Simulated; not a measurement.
Reaction (ligand exchange at the Si–C bond): `C[AsH]C[SiH3]` + `NCS` → `[SiH3]NCS` + `C[AsH]C`

Calculated with an electronic-structure code (gas phase, PBE0-D4/def2-TZVP geometries, no zero-point term in ΔE). CCSD(T)/CBS adds triple-zeta CCSD(T) − MP2 to the extrapolated MP2 energy (def2 sets, frozen cores). DFT in def2-TZVPP. B3LYP here is the variant with VWN-RPA as its local correlation; programs differ in this. For As outer-core shells are correlated without core-valence functions, which leaves a few kJ/mol of doubt a bond. Scalar relativity is left out up to krypton. One conformer a species, not always the lowest.

`C[AsH]C[SiH3]`:

```xyz
13

C     1.915   -0.439    1.368
As   -0.049   -0.341    1.281
C    -0.242   -0.317   -0.686
Si   -1.851    0.456   -1.244
H     2.387    0.292    0.711
H     2.235   -0.264    2.396
H     2.225   -1.443    1.075
H    -0.123    1.175    1.446
H     0.600    0.214   -1.138
H    -0.204   -1.357   -1.022
H    -2.027    0.314   -2.716
H    -3.004   -0.196   -0.567
H    -1.863    1.905   -0.905
```

`NCS`:

Z-matrix (Å, degrees):
```
C
S 1 1.811
N 1 1.444 2 112.7
H 1 1.097 2 107.3 3 -128.3
H 1 1.092 2 104.7 3 117.9
H 2 1.342 1 96.7 3 83.9
H 3 1.012 1 111.0 2 -65.0
H 3 1.014 1 110.4 2 175.5
```

`[SiH3]NCS`:

Z-matrix (Å, degrees):
```
Si
N 1 1.728
H 1 1.490 2 115.5
H 1 1.485 2 106.9 3 120.5
H 1 1.486 2 107.0 3 -120.2
C 2 1.425 1 123.6 3 73.9
H 2 1.009 1 118.0 3 -79.4
S 6 1.847 2 111.1 1 -82.2
H 6 1.091 2 111.1 1 157.5
H 6 1.091 2 109.5 1 37.5
H 8 1.344 6 97.1 2 -174.9
```

`C[AsH]C`:

Z-matrix (Å, degrees):
```
C
As 1 1.968
H 1 1.090 2 109.3
H 1 1.091 2 108.5 3 117.9
H 1 1.090 2 111.9 3 -121.4
C 2 1.968 1 97.5 3 168.3
H 2 1.527 1 95.3 3 72.2
H 6 1.090 2 111.9 1 -46.9
H 6 1.091 2 108.5 1 73.8
H 6 1.090 2 109.3 1 -168.2
```

```json
{"level": "r2SCAN-D4", "ΔE (kJ/mol)": "-50.9", "difference from CCSD(T)/CBS": "-2.7"}
{"level": "PBE0-D4", "ΔE (kJ/mol)": "-46.5", "difference from CCSD(T)/CBS": "1.7"}
{"level": "B3LYP-D4", "ΔE (kJ/mol)": "-54.6", "difference from CCSD(T)/CBS": "-6.4"}
{"level": "ωB97X-V", "ΔE (kJ/mol)": "-50.3", "difference from CCSD(T)/CBS": "-2.1"}
{"level": "ωB97M-V", "ΔE (kJ/mol)": "-49.6", "difference from CCSD(T)/CBS": "-1.4"}
{"level": "B2PLYP", "ΔE (kJ/mol)": "-53.8", "difference from CCSD(T)/CBS": "-5.6"}
{"level": "PBE", "ΔE (kJ/mol)": "-45.5", "difference from CCSD(T)/CBS": "2.7"}
{"level": "r2SCAN", "ΔE (kJ/mol)": "-50.9", "difference from CCSD(T)/CBS": "-2.7"}
{"level": "PBE0", "ΔE (kJ/mol)": "-46.6", "difference from CCSD(T)/CBS": "1.6"}
{"level": "B3LYP", "ΔE (kJ/mol)": "-54.7", "difference from CCSD(T)/CBS": "-6.5"}
{"level": "HF/def2-TZVPP", "ΔE (kJ/mol)": "-60.3", "difference from CCSD(T)/CBS": "-12.1"}
{"level": "MP2/def2-TZVPP", "ΔE (kJ/mol)": "-50.6", "difference from CCSD(T)/CBS": "-2.4"}
{"level": "HF/def2-QZVPP", "ΔE (kJ/mol)": "-60.7", "difference from CCSD(T)/CBS": "-12.5"}
{"level": "MP2/def2-QZVPP", "ΔE (kJ/mol)": "-50.0", "difference from CCSD(T)/CBS": "-1.8"}
{"level": "HF/CBS(def2)", "ΔE (kJ/mol)": "-60.8", "difference from CCSD(T)/CBS": "-12.6"}
{"level": "MP2/CBS(def2)", "ΔE (kJ/mol)": "-49.4", "difference from CCSD(T)/CBS": "-1.2"}
{"level": "CCSD(T)/CBS", "ΔE (kJ/mol)": "-48.2", "difference from CCSD(T)/CBS": "0"}
```

Largest T1 diagnostic among the species: 0.011.

In def2-TZVPP, CCSD(T) changes the Hartree–Fock value by +11.0 kJ/mol (the triples alone add +1.3 kJ/mol) and MP2 changes it by +9.8 kJ/mol.

CCSD(T)/CBS has its own doubt, a few kJ/mol and more with outer-core shells, so smaller differences from it don't rank the levels.

Wall-clock times of runs on species here (8 to 13 atoms): PBE0-D4/def2-TZVPP single point (4 runs), 1.8 to 6 s each; B3LYP-D4/def2-TZVPP single point (4 runs), 2.4 to 9.1 s each; wB97M-V/def2-TZVPP single point (4 runs), 7 to 18 s each; B97M-V/def2-TZVPP single point (3 runs), 6 to 15 s each; PBE0-D4/def2-TZVP relaxation (4 runs), 16 to 64 s each; PBE0-D4/def2-TZVP vibrational analysis (3 runs), 53 s to 3.7 min each. They ran on 2 to 4 threads of Arm Neoverse V2 or virtual AMD Turin (where recorded). Some hosts were shared, and the program was a development build.
